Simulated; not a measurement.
All-electron atom: Fr in [Rn] 6d1 (not the ground configuration). Method: scalar-relativistic Kohn-Sham, SOGGA, spin-polarised, spherical densities, finite nucleus; open shells are filled with parallel spins first (spin-orbit coupling, left out, can overturn this in heavy ions); Fermi nuclear charge, rms radius 5.6951 fm; computed with a radial shooting solver on a logarithmic mesh with Libxc functionals.

Unscreened Slater integrals over Kohn-Sham orbitals (cm^-1). They are taken over the spin-up orbitals. Empty in this configuration: 7s.

| integral | value |
|---|---|
| F0(6d,6d) | 28784 |
| F2(6d,6d) | 12997 |
| F4(6d,6d) | 8037.2 |
| F0(6d,6p) | 40023 |
| F2(6d,6p) | 11695 |
| G1(6d,6p) | 9807.1 |
| G3(6d,6p) | 5972.2 |
| F0(6d,6s) | 40800 |
| G2(6d,6s) | 3676.7 |
| F0(6d,5d) | 41611 |
| F2(6d,5d) | 4259.3 |
| F4(6d,5d) | 1404.3 |
| G0(6d,5d) | 603.66 |
| G2(6d,5d) | 761.58 |
| G4(6d,5d) | 634.64 |
| F0(6d,7s) | 31809 |
| G2(6d,7s) | 13885 |
| F0(6p,6p) | 87682 |
| F2(6p,6p) | 47475 |
| F0(6p,6s) | 97162 |
| G1(6p,6s) | 59597 |
| F0(6p,5d) | 108310 |
| F2(6p,5d) | 34183 |
| G1(6p,5d) | 11036 |
| G3(6p,5d) | 10023 |
| F0(6p,7s) | 45069 |
| G1(6p,7s) | 4140.6 |
| F0(6s,6s) | 111940 |
| F0(6s,5d) | 132570 |
| G2(6s,5d) | 24389 |
| F0(6s,7s) | 46028 |
| G0(6s,7s) | 1528.4 |
| F0(5d,5d) | 191050 |
| F2(5d,5d) | 101000 |
| F4(5d,5d) | 68300 |
| F0(5d,7s) | 47414 |
| G2(5d,7s) | 1331.7 |
| F0(7s,7s) | 35758 |

Derived for the open shells (J is the average intra-shell exchange parameter used in DFT+U). 6d: Racah B = F2/49 - 5 F4/441 = 174.1 cm^-1, C = 35 F4/441 = 637.9 cm^-1, C/B = 3.66, F4/F2 = 0.618, J = (F2 + F4)/14 = 1502 cm^-1.

Run time: the calculation behind this took 0.4 s of wall time on one thread (processor not recorded).
